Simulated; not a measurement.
C$_{2}$H$_{7}$BFN, singlet: relaxation with the reacting distances held.

in.yaml

```yaml
crystal:
  periodic: [false, false, false]
  atoms:
    - {symbol: B, position_ang: [-0.530900, -0.108600, -1.058500]}
    - {symbol: H, position_ang: [-0.548000, -1.478100, -0.847400]}
    - {symbol: N, position_ang: [-0.358700, 0.528700, 0.236900]}
    - {symbol: C, position_ang: [-0.158800, -0.033200, 1.541700]}
    - {symbol: C, position_ang: [0.737200, 0.743000, -0.669900]}
    - {symbol: H, position_ang: [0.172600, -1.262000, -1.493600]}
    - {symbol: F, position_ang: [-1.523000, 0.090300, -1.975500]}
    - {symbol: H, position_ang: [0.203600, 0.747400, 2.214100]}
    - {symbol: H, position_ang: [-1.109900, -0.404300, 1.923600]}
    - {symbol: H, position_ang: [0.573500, -0.858100, 1.549800]}
    - {symbol: H, position_ang: [0.854500, 1.767700, -0.997300]}
    - {symbol: H, position_ang: [1.687900, 0.267200, -0.424000]}
basis:
  gaussian: {orbitals: def2-SVP}
hamiltonian: {xc: pbe0, dispersion: d4}
relax: {f_tol: 0.04, max_steps: 150, escape_saddle: false, constraints: [{distance: [1, 5]}, {distance: [0, 4]}, {distance: [0, 1]}, {distance: [4, 5]}]}
```

Command:

```bash
dft run in.yaml --threads 4 --pin off --events-out ev --progress --plain --max-ram 9574MiB
```

Output of the program:

```
Functional definition: PBE0
  name "PBE0"
  cite "Adamo & Barone, J. Chem. Phys. 110, 6158 (1999) doi:10.1063/1.478522"
  cite "Perdew, Burke & Ernzerhof, Phys. Rev. Lett. 77, 3865 (1996) doi:10.1103/PhysRevLett.77.3865"
  parent pbe
  parameter a = 0.25
  parameter kappa = 0.804
  parameter beta = 0.06672455060314922
  exchange = (1 - a)*pbe_x(kappa = kappa, mu = beta*pi^2/3) + a*exact_x
  correlation = pbe_c(beta = beta)
1178 factors; integrals over basis functions are off by at most 3.8e-4 eV
mean field evaluation 1: about -7049.9759 eV, gradient 5.4e1 eV
mean field evaluation 2: about -7036.0726 eV, gradient 9.0e1 eV
mean field evaluation 4: about -7057.0874 eV, gradient 5.1e0 eV
mean field evaluation 8: about -7057.2032 eV, gradient 5.8e-1 eV
mean field evaluation 16: about -7057.2040 eV, gradient 4.1e-5 eV
mean field -7057.20395210 eV, -259.3474616949 hartree, gradient 3.9e-5 eV, S^2 0.000000; 0 other end points of the search recorded, 0 dependent functions left out
the calculation of the forces begins
reference -7057.20397724 eV, -259.3474626189 hartree; 20, 20 occupied and 85, 85 virtual orbitals, 1178 factors
relax step   1: F+E_penalty+E_count = -7057.37278529 eV  Δ(F+E_penalty+E_count) = +0.000e0 eV  max|allowed force component| = 7.355e-1 eV/Å  Δτ_max = 0.0000 Å  (28 SCF iters, accepted)
  distance H 1 - H 5 held at 0.991735 Å   reaction = +1.4426e0 eV/Å
  distance B 0 - C 4 held at 1.576169 Å   reaction = -5.8390e-1 eV/Å
  distance B 0 - H 1 held at 1.385780 Å   reaction = -2.9835e-1 eV/Å
  distance C 4 - H 5 held at 2.239929 Å   reaction = +5.1738e-1 eV/Å
relax step   2: F+E_penalty+E_count = -7057.43854318 eV  Δ(F+E_penalty+E_count) = -6.576e-2 eV  max|allowed force component| = 3.016e-1 eV/Å  Δτ_max = 0.0971 Å  (31 SCF iters, accepted)
  distance H 1 - H 5 held at 0.991735 Å   reaction = +1.3305e0 eV/Å
  distance B 0 - C 4 held at 1.576169 Å   reaction = -7.1075e-1 eV/Å
  distance B 0 - H 1 held at 1.385780 Å   reaction = -7.6501e-2 eV/Å
  distance C 4 - H 5 held at 2.239929 Å   reaction = +5.1388e-1 eV/Å
relax step   3: F+E_penalty+E_count = -7057.45079005 eV  Δ(F+E_penalty+E_count) = -1.225e-2 eV  max|allowed force component| = 1.938e-1 eV/Å  Δτ_max = 0.0520 Å  (31 SCF iters, accepted)
  distance H 1 - H 5 held at 0.991735 Å   reaction = +1.2717e0 eV/Å
  distance B 0 - C 4 held at 1.576169 Å   reaction = -7.0268e-1 eV/Å
  distance B 0 - H 1 held at 1.385780 Å   reaction = +4.8770e-2 eV/Å
  distance C 4 - H 5 held at 2.239929 Å   reaction = +4.8254e-1 eV/Å
relax step   4: F+E_penalty+E_count = -7057.44124453 eV  Δ(F+E_penalty+E_count) = +9.546e-3 eV  max|allowed force component| = 4.213e-1 eV/Å  Δτ_max = 0.0528 Å  (31 SCF iters, rejected (line search))
  distance H 1 - H 5 held at 0.991735 Å   reaction = +1.2090e0 eV/Å
  distance B 0 - C 4 held at 1.576169 Å   reaction = -3.1486e-1 eV/Å
  distance B 0 - H 1 held at 1.385780 Å   reaction = +2.5421e-1 eV/Å
  distance C 4 - H 5 held at 2.239929 Å   reaction = +2.4426e-1 eV/Å
relax step   5: F+E_penalty+E_count = -7057.45383402 eV  Δ(F+E_penalty+E_count) = -3.044e-3 eV  max|allowed force component| = 2.106e-2 eV/Å  Δτ_max = 0.0257 Å  (31 SCF iters, accepted)
  distance H 1 - H 5 held at 0.991735 Å   reaction = +1.2466e0 eV/Å
  distance B 0 - C 4 held at 1.576169 Å   reaction = -5.9579e-1 eV/Å
  distance B 0 - H 1 held at 1.385780 Å   reaction = +1.3153e-1 eV/Å
  distance C 4 - H 5 held at 2.239929 Å   reaction = +4.0918e-1 eV/Å
Total energy: -7057.45385916 eV, -259.3566456100 hartree
Atom 0 at    -0.531082    -0.073452    -1.087324 Å, force    -0.490041    -0.422620    -0.132678 eV/Å
Atom 1 at    -0.512524    -1.411584    -0.727537 Å, force     0.838721     0.333694    -0.930539 eV/Å
Atom 2 at    -0.345044     0.523736     0.227797 Å, force     0.004132    -0.021061     0.009843 eV/Å
Atom 3 at    -0.165528    -0.053006     1.528824 Å, force    -0.007213     0.011255    -0.001890 eV/Å
Atom 4 at     0.745338     0.747345    -0.661467 Å, force     0.372669    -0.061439     0.023220 eV/Å
Atom 5 at     0.150096    -1.262819    -1.450269 Å, force    -0.727592     0.179755     1.050373 eV/Å
Atom 6 at    -1.525161     0.122527    -1.992039 Å, force     0.009312    -0.007742     0.003259 eV/Å
Atom 7 at     0.172359     0.713775     2.245740 Å, force    -0.003251    -0.002077    -0.005992 eV/Å
Atom 8 at    -1.122237    -0.455363     1.895642 Å, force     0.002575    -0.000916    -0.006182 eV/Å
Atom 9 at     0.585732    -0.871240     1.550169 Å, force     0.001387    -0.001358    -0.002662 eV/Å
Atom 10 at     0.835551     1.753311    -1.093692 Å, force    -0.001302    -0.008438     0.003988 eV/Å
Atom 11 at     1.712500     0.266769    -0.435945 Å, force     0.000603     0.000946    -0.010740 eV/Å
Dipole moment:     0.385345    -0.439125     0.263335 e Å

[the SCF lines of later steps are left out]
```

Hardware: 4 CPU threads of an Arm Neoverse V1, shared host. Wall time about 9.5 s.
